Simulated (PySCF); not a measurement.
## 19F chemical shifts

Theoretical values (PySCF 2.14): geometry from GFN2-xTB, NMR shieldings at PBE0/pcSseg-1/GIAO. No relativistic terms, gas phase, one computed conformer, equivalent nuclei averaged.

Shieldings were converted by a linear fit to measured shifts: 19F: δ = 146.13 − 0.903σ +14.6 on sp3 carbon (rms 6.0 ppm, 223 shifts, 7.0 ppm with the 5 outliers that the fit left out vs CFCl3, solution or neat liquid). A few per cent of atoms miss by over 2 rms, more outside the fitted compound classes.

(1) Give the 19F shifts of `O[SiH2]/C=C\CF`.

(2) Order these by 19F shift, lowest first.
A. FC(F)(F)P1CC([SiH3])C1
B. N[SiH2][SiH2]N1CC[C@@H](F)C1
C. C[C@]1(CCF)N[SiH2]N[SiH2]1
D. CCC[C@@H]1O[C@H]1F
E. C[C@@]1(F)CCC1=S
F. CCCCC(=O)F

Results:

(1) 
```
      compound                environment  δ (ppm)
O[SiH2]/C=C\CF  fluorine on an sp3 carbon   -228.9
```

(2) C (-225.7 ppm, fluorine on an sp3 carbon), B (-177.7 ppm, fluorine on an sp3 carbon), D (-152.7 ppm, fluorine on an sp3 carbon), E (-121.5 ppm, fluorine on an sp3 carbon), A (-63.5 ppm, fluorine of a CF3 group), F (27.7 ppm, fluorine bonded to C).

Timing: 7 timed runs behind this (PBE0/pcSseg-1 NMR shielding; inputs of 13 to 22 atoms) needed 15 s to 2.1 min of wall time each (median 37 s), on one thread of various Arm Neoverse and Intel Xeon processors (where recorded). Some hosts were shared with other jobs.
